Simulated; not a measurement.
Results of a calculation; reference values are marked as such.
All-electron atom: Pt0.75+ in [Xe] 4f14 5d(up 5, down 4.25) (fractional occupations, a model configuration).

Code: a radial shooting solver on a logarithmic mesh with Libxc functionals. Model: scalar-relativistic Kohn-Sham, r2SCAN, spin-polarised, spherical densities, finite nucleus; meta-GGA in the generalised Kohn-Sham scheme; Fermi nuclear charge, rms radius 5.427 fm.

Energy parts (hartree):
part                       energy
total                 -18411.5448
kinetic                20524.8881
electron-nucleus      -45731.1495
Hartree                 7149.3885
exchange-correlation    -354.6719

Orbitals (lengths in bohr, moments of r in powers of bohr; r(max) is where P^2 peaks):
orbital  occ.  eigenvalue (hartree)   r(max)
1s up       1             -2884.892  0.01062
1s down     1             -2884.892  0.01062
2s up       1             -507.9891  0.06120
2s down     1             -507.9864  0.06120
2p up       3             -440.2444  0.05059
2p down     3             -440.2423  0.05059
3s up       1             -119.8643   0.1724
3s down     1             -119.8640   0.1724
3p up       3             -100.0463   0.1716
3p down     3             -100.0458   0.1716
3d up       5             -78.49560   0.1400
3d down     5             -78.49402   0.1400
4s up       1             -26.13795   0.3899
4s down     1             -26.13581   0.3899
4p up       3             -19.61026   0.4098
4p down     3             -19.60841   0.4099
4d up       5             -11.63640   0.4182
4d down     5             -11.63419   0.4182
4f up       7              -2.79449   0.3861
4f down     7              -2.79115   0.3861
5s up       1              -4.01697   0.8708
5s down     1              -4.00174   0.8701
5p up       3              -2.32008   0.9794
5p down     3              -2.30079   0.9783
5d up       5              -0.44081    1.262
5d down  4.25              -0.41951    1.260

The highest occupied level is 5d down at -11.415 eV. Summed over all electrons, <r^2> = 50.47 bohr^2, which gives a Langevin (diamagnetic) susceptibility term of -40 x 10^-6 cm^3/mol. Spin moment in Bohr magnetons: 0.75. The spin density at the nucleus is -4.410 e/bohr^3 (1s -0.007, 2s -0.708, 3s 0.179, 4s 1.122, 5s -4.996).

Run time: the calculation behind this needed 0.25 s on one thread (processor not recorded).
